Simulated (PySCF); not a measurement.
## Unknowns

Computed data (PySCF 2.14.0 with density-fitted response routines): NMR shieldings at PBE0/pcSseg-1/GIAO, geometry from PBE0-D3(BJ)/def2-SVP. No solvent model, one averaged value for each set of equivalent atoms, one conformer, non-relativistic.

Scale: 1H (σ = 31.27 ppm) and 13C (σ = 184.41 ppm) vs TMS (reference shieldings calculated alike). Splittings of carbon signals by F and P are missing where no couplings were computed. Where no couplings were computed, multiplicities follow the n + 1 count of equivalent neighbours, and m marks all less simple cases (inequivalent or close neighbours, rings, F or P nearby). Shifts are as computed. Against solution values, carbons near 30 ppm lie about +2 ppm off and those near 130 ppm about +5 ppm. Of 1309 compounds with measured shifts, 239 miss one by over three times the rms of a fit or turn the order of signals round; such compounds aren't used in these exercises.

**Question.** C$_{4}$H$_{12}$AlF$_{2}$N. 1H NMR (300 MHz, computed): δ 6.28 (m, 1H), 3.83 (br, 2H), 2.51 (s, 9H). 13C{1H} NMR (computed): δ 136.2, 47.9. Identify the compound.

**Answer.** SMILES [N+](C)(C)(C)[AlH2-][CH](F)F. 2 carbon signals for 4 carbons: some carbons are equivalent by symmetry or fast rotation. Carbon types of the structure: 1 × CH, 3 × CH3, leaving 2 H on heteroatoms. δC 136.2: sp3 CH bonded to Al and 2 F; 2 electronegative neighbours deshield it. δC 47.9: methyl carbon bonded to N; the inductive effect lowers its shielding. δH 6.28: hydrogen on an sp3 CH bonded to Al and 2 F; its carbon carries F, which withdraws density. δH 2.51: hydrogen on a methyl carbon bonded to N; its carbon carries N, hence the downfield position.

The shifts were computed for this structure.

**Question.** C$_{8}$H$_{9}$FO. 1H NMR (400 MHz, computed): δ 6.22 (m, 1H), 5.20 (m, 2H), 4.36 (m, 1H), 4.26 (m, 1H), 3.24 (s, 1H), 1.91 (s, 3H). 13C{1H} NMR (computed): δ 164.1 (C), 141.0 (C), 133.6 (CH), 94.3 (CH2), 93.3 (CH), 80.7 (CH2), 77.1 (C), 22.4 (CH3). Identify the compound.

**Answer.** `C#C/C(=C\CF)OC(=C)C`. The formula gives 4 degrees of unsaturation (no ring in the answer). 8 carbon signals for 8 carbons: no two carbons are equivalent. Carbon types of the structure: 3 × C, 2 × CH, 2 × CH2, 1 × CH3, which accounts for all hydrogens. δC 164.1, 141.0: alkene carbon bearing oxygen; an sp2 carbon further deshielded by the attached heteroatom. δC 93.3: terminal alkyne carbon; sp carbons lie upfield of alkene carbons because the cylindrical π system leaves one tensor component strongly shielded. δC 80.7: allylic sp3 CH2 bonded to F; the inductive effect lowers its shielding. δC 77.1: alkyne carbon; sp carbons lie upfield of alkene carbons because the cylindrical π system leaves one tensor component strongly shielded.

The data come from this structure; uniqueness wasn't tested.

**Question.** C$_{8}$H$_{9}$FO. 1H NMR (600 MHz, computed): δ 6.62 (m, 1H), 5.27 (m, 1H), 4.56 (m, 1H), 4.38 (m, 1H), 2.70 (m, 1H), 2.00 (d, 1H), 1.37 (d, 3H). 13C{1H} NMR (computed): δ 162.1 (CH), 106.5 (C), 101.6 (CH), 88.3 (C), 80.6 (CH2), 78.9 (CH), 34.9 (CH), 16.9 (CH3). What is it?

**Answer.** SMILES C(#C)[C@@H](C)[C@@]1(F)C=COC1. Rings plus π bonds: 4 (1 ring in the answer). 8 carbon signals for 8 carbons: no two carbons are equivalent. Carbon types of the structure: 2 × C, 4 × CH, 1 × CH2, 1 × CH3, which accounts for all hydrogens. δC 162.1: alkene carbon bearing oxygen; an sp2 carbon further deshielded by the attached heteroatom. δC 106.5: allylic fully substituted sp3 carbon bonded to F; the inductive effect lowers its shielding. δC 101.6: β carbon of an enol-ether or enamine type C=C; the O or N lone pair pushes π density onto this β carbon and shields it. δC 80.6: sp3 CH2 bonded to O; deshielded by the electronegative neighbour.

The data come from this structure; uniqueness wasn't tested.

Run times: 3 timed runs behind this (PBE0/pcSseg-1 NMR shielding; inputs of 19 to 20 atoms) needed 44 to 86 s of wall time each, on one thread of Arm Neoverse N1 or Arm Neoverse V1. The hosts were shared with other jobs, which can slow a run.
